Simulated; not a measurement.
Reactions of CH$_{4}$O$_{2}$SSi (`O=C(S)O[SiH3]`).

Program: an electronic-structure code. Geometries: PBE0-D4/def2-TZVP. ΔE: electronic, gas phase. CCSD(T)/CBS is the MP2 limit (def2-TZVPP, def2-QZVPP) plus CCSD(T) − MP2 in def2-TZVPP, frozen cores. This one scheme is used for every species, atoms too. DFT in def2-TZVPP. Open shells (•) are unrestricted, without spin–orbit coupling. Spin–orbit coupling would lower the free atoms: a little for C, O, S, Si. For Se outer-core shells are correlated without core-valence functions, so the limit isn't a true one: a few kJ/mol of doubt a bond, and 10 to 20 or more in all where bonds break to atoms. Scalar relativity is left out up to krypton. Each species was taken in one conformer, which may not be the lowest.

| reaction | revPBE-D4 (kJ/mol) | CCSD(T)/def2-SVP (kJ/mol) |
| --- | --- | --- |
| `O=C(S)O[SiH3]` + `BN` → `BNC(=O)S` + silanol | 14 | 25 |
| `O=C(S)O[SiH3]` + H₂ → `O=CO[SiH3]` + H₂S | -22 | -50 |
| `O=C(S)O[SiH3]` → C• + 4 H• + 2 O• + S• + Si• | 3318 | 3095 |
| `O=C(S)O[SiH3]` + H₂O → `O=C(O)O[SiH3]` + H₂S | -14 | -50 |
| `O=C(S)O[SiH3]` + H₂Se → `O=C(S)[SeH]` + silanol | 18 | 65 |

(1) Give the CCSD(T)/CBS values in the same order. (Best estimate.)

Largest T1 diagnostic: 0.016, for `BNC(=O)S`.

Results:

(1) Computed: 13, -42, 3325, -20, 26 kJ/mol.

Wall times of runs on species here (2 to 9 atoms): CCSD(T)/def2-SVP single point (11 runs), 0.1 to 6 s each; PBE0-D4/def2-TZVP vibrational analysis (11 runs), 0.15 s to 2.8 min each. They ran on 2 to 4 threads of various AMD EPYC, Arm Neoverse and Intel Xeon processors (where recorded). Some hosts were shared, so the times are rough. The program was a development build.
